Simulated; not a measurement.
Reactions of C6H15GaO (`C[CH](C)[Ga]([OH])[CH](C)C`).

Program: an electronic-structure code. Geometries: PBE0-D4/def2-TZVP. ΔE: electronic, gas phase. CCSD(T)/CBS is the MP2 limit (def2-TZVPP, def2-QZVPP) plus CCSD(T) − MP2 in def2-TZVPP, frozen cores. This one scheme is used for every species, atoms too. For atomizations the MP2-based limit and the directly extrapolated one differ by several kJ/mol either way, and by 10 to 25 for some Ge, Se and Sn compounds, so smaller differences from it don't rank the levels. Functionals use def2-TZVPP. Open shells (•) are unrestricted, without spin–orbit coupling. Spin–orbit coupling would lower the free atoms: a little for C, O; clearly for Ga. Bonds to Ga are less sure, by a few kJ/mol each and by 10 to 20 or more in all where they break to atoms, as the def2 sets lack core-valence functions. Scalar relativity is left out up to krypton. Each species was taken in one conformer, which may not be the lowest.

```json
{"reaction": "`C[CH](C)[Ga]([OH])[CH](C)C` + H–F → `C[CH](C)[Ga]([F])[CH](C)C` + H₂O", "B2PLYP (kJ/mol)": "-41", "PBE-D4 (kJ/mol)": "-39", "ωB97M-V (kJ/mol)": "-41", "ωB97X-V (kJ/mol)": "-42"}
{"reaction": "`C[CH](C)[Ga]([OH])[CH](C)C` → 6 C• + Ga• + 15 H• + O•", "B2PLYP (kJ/mol)": "8727", "PBE-D4 (kJ/mol)": "8960", "ωB97M-V (kJ/mol)": "8828", "ωB97X-V (kJ/mol)": "8828"}
{"reaction": "`C[CH](C)[Ga]([OH])[CH](C)C` + H₂O → `C[CH](C)[Ga]([OH])[OH]` + propane", "B2PLYP (kJ/mol)": "-103", "PBE-D4 (kJ/mol)": "-86", "ωB97M-V (kJ/mol)": "-93", "ωB97X-V (kJ/mol)": "-97"}
{"reaction": "`C[CH](C)[Ga]([OH])[CH](C)C` + H₂S → `C[CH](C)[Ga]([OH])[SH]` + propane", "B2PLYP (kJ/mol)": "-129", "PBE-D4 (kJ/mol)": "-122", "ωB97M-V (kJ/mol)": "-123", "ωB97X-V (kJ/mol)": "-125"}
{"reaction": "`C[CH](C)[Ga]([OH])[CH](C)C` + H₂ → `C[CH](C)[GaH][CH](C)C` + H₂O", "B2PLYP (kJ/mol)": "61", "PBE-D4 (kJ/mol)": "60", "ωB97M-V (kJ/mol)": "57", "ωB97X-V (kJ/mol)": "58"}
{"reaction": "`C[CH](C)[Ga]([OH])[CH](C)C` + propane → `C[CH](C)[Ga]([CH](C)C)[CH](C)C` + H₂O", "B2PLYP (kJ/mol)": "121", "PBE-D4 (kJ/mol)": "103", "ωB97M-V (kJ/mol)": "108", "ωB97X-V (kJ/mol)": "112"}
```

(1) Give the CCSD(T)/CBS values in the same order. (Best estimate.)

Largest T1 diagnostic: 0.013, for Ga•.

Answers

(1) The calculation gave: -35, 8839, -87, -120, 59, 102 kJ/mol.

Wall-clock times of runs on species here (2 to 31 atoms): CCSD(T)/def2-QZVPP single point (4 runs), 0.15 to 8 s each on 2 threads; PBE-D4/def2-TZVPP single point (11 runs), 0.1 to 10 s each on 2 to 11 threads, plus one NVIDIA H100 GPU for 6 of the runs; wB97M-V/def2-TZVPP single point (11 runs), 0.15 to 16 s each on 2 to 11 threads, plus one NVIDIA H100 GPU for 6 of the runs; CCSD(T)/def2-TZVPP single point (11 runs), 0.1 to 83 s each on 2 to 11 threads, plus one NVIDIA H100 GPU for 6 of the runs. The processor was AMD EPYC 7R13 (where recorded). Some hosts and some GPUs were shared, so the times are rough. The program was a development build.
